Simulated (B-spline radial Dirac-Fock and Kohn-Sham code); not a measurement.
## What relativity does to the binding energies of Bh⁶⁷⁺

System: the Bh⁶⁷⁺ ion, [Kr] 4d4 (predicted ground configuration).

Both columns are ΔSCF binding energies of the configuration average from an atomic code on a B-spline grid: non-relativistic Hartree-Fock with a point nucleus, and Dirac-Fock with a finite nucleus and the Coulomb interaction alone, averaged over the two j levels with weights 2j+1.

```csv
shell,Hartree-Fock (eV),Dirac-Fock (eV),shift (eV),shift (%)
1s,142304.5,174327.6,+32023.11,+22.50
2s,28975.1,38168.0,+9192.93,+31.73
2p,28266.9,31537.6,+3270.73,+11.57
3s,10554.8,13097.9,+2543.16,+24.09
3p,10213.5,11243.7,+1030.21,+10.09
3d,9593.0,9628.9,+35.89,+0.37
4s,5212.1,6123.4,+911.28,+17.48
4p,5041.2,5432.6,+391.40,+7.76
4d,4763.5,4815.0,+51.51,+1.08
```

Relativity binds 1s, 2s, 2p, 3s, 3p, 3d, 4s, 4p, 4d more strongly, among those listed most of all 2s in relative terms.

Values without a named source are computed, but for edge energies of neutral atoms, which are taken from tables.
